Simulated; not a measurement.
Start from `C[NH][SnH]([F])[O]C` and change one atom or group to get `C[O][SnH]([F])[O][SiH3]`.

PBE0-D4/def2-TZVP geometries, multiplicity 1. Each molecule was computed in one conformer, which needn't be the lowest.

Elements past krypton have def2 core potentials.

```
                                          property  `C[NH][SnH]([F])[O]C`
                HOMO energy (PBE0/def2-TZVPP) / eV                  -7.04
size of the dipole moment (ωB97M-V/def2-TZVPP) / D                   2.94
  size of the dipole moment (B3LYP/def2-TZVPP) / D                   2.94
             HOMO energy (ωB97M-V/def2-TZVPP) / eV                  -9.38
                LUMO energy (PBE0/def2-TZVPP) / eV                  -0.65
              HOMO–LUMO gap (PBE0/def2-TZVPP) / eV                   6.40
```

Give the same properties after the change, and the shifts. (An estimate is asked.)

The program gave:
```tsv
property	`C[O][SnH]([F])[O][SiH3]`	shift
HOMO energy (PBE0/def2-TZVPP) / eV	-8.36	-1.32
size of the dipole moment (ωB97M-V/def2-TZVPP) / D	1.43	-1.51
size of the dipole moment (B3LYP/def2-TZVPP) / D	1.41	-1.53
HOMO energy (ωB97M-V/def2-TZVPP) / eV	-10.77	-1.39
LUMO energy (PBE0/def2-TZVPP) / eV	-1.35	-0.70
HOMO–LUMO gap (PBE0/def2-TZVPP) / eV	7.01	0.61
```

With PBE0 the HOMO falls by 1.32 eV and the LUMO falls by 0.70 eV, so the gap widens by about 0.62 eV. PBE moves the HOMO by -1.12 eV and ωB97M-V by -1.39 eV. Dipoles are sizes alone; their direction can turn.

B3LYP here is the variant with VWN-RPA as its local correlation; programs differ in this.

Positive LUMOs are unbound, so they and the gaps depend on the basis.

Wall times of runs on species here (13 to 14 atoms): PBE0-D4/def2-TZVPP single point (2 runs), 2.5 to 4.8 s each; wB97M-V/def2-TZVPP single point (2 runs), 3.8 to 12 s each; PBE0-D4/def2-TZVP relaxation (2 runs), 37 s to 2.7 min each. They ran on one NVIDIA H100 GPU, with 2 threads of AMD EPYC 7R13. The hosts and some GPUs were shared, and the program was a development build.
